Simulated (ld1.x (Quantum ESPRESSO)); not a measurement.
## How hard is this germanium (Ge) TM potential?

- Element: germanium
- Generator: ld1.x (Quantum ESPRESSO) 7.5
- Type: norm-conserving Troullier–Martins (Kleinman–Bylander form)
- Functional: PBE
- Relativity: scalar-relativistic
- Frozen core: [Ar]
- Valence charge: 14
- Reference configuration: 3d10 4s2 4p2
- Partial waves: 4p (bound): rc 1.55 bohr; 3d (bound): rc 0.90 bohr; 4s (bound): rc 1.90 bohr
- Local potential: the s channel
- Core correction: none

The pseudo-atom Hamiltonian at the reference potential is diagonalised in spherical Bessel functions j_l(qr) that vanish at 20 bohr, with q² up to the cutoff. All-electron valence levels (Ry): 4p -0.2863, 3d -2.1543, 4s -0.8622.

How do the lowest levels (Ry) of each channel move with the cutoff, and are there ghosts?

| cutoff (Ry) | p #1 | p #2 | p #3 | d #1 | s #1 | f #1 | Σ f·Δε (mRy) |
| --- | --- | --- | --- | --- | --- | --- | --- |
| 8 | -0.2868 | 0.0242 | 0.1233 | 0.0531 | -0.8205 | 0.1080 | 22154.9 |
| 15 | -16.7553 | -0.2698 | 0.0246 | 0.0530 | -0.8564 | 0.1080 | 22114.5 |
| 25 | -61.7869 | -0.2790 | 0.0242 | 0.0530 | -0.8583 | 0.1080 | 22092.5 |
| 35 | -86.5070 | -0.2843 | 0.0239 | 0.0530 | -0.8615 | 0.1080 | 22075.0 |
| 50 | -90.9837 | -0.2859 | 0.0238 | 0.0528 | -0.8620 | 0.1080 | 22068.8 |
| 70 | -92.0717 | -0.2861 | 0.0238 | 0.0522 | -0.8622 | 0.1080 | 22061.9 |
| 100 | -93.0517 | -0.2863 | 0.0238 | -0.0215 | -0.8622 | 0.1080 | 21324.7 |
| 140 | -93.2890 | -0.2863 | 0.0238 | -1.3848 | -0.8622 | 0.1080 | 7691.5 |
| 180 | -93.3550 | -0.2863 | 0.0238 | -1.9678 | -0.8622 | 0.1080 | 1861.2 |
| 260 | -93.4215 | -0.2863 | 0.0238 | -2.1502 | -0.8622 | 0.1080 | 37.4 |
| 400 | -93.4343 | -0.2863 | 0.0238 | -2.1540 | -0.8622 | 0.1080 | 0.0 |

Result: ghost state, extra bound levels that the all-electron valence spectrum of the same l lacks: p at -1271.2 eV (a true bound ghost makes a file unfit for plane-wave use); 10 mRy is reached at 300 Ry and 1 mRy at over 300 Ry.

Its largest configuration-test error is -818 meV.

Cost: the run behind this took 2 s of wall time on one thread (processor not recorded).
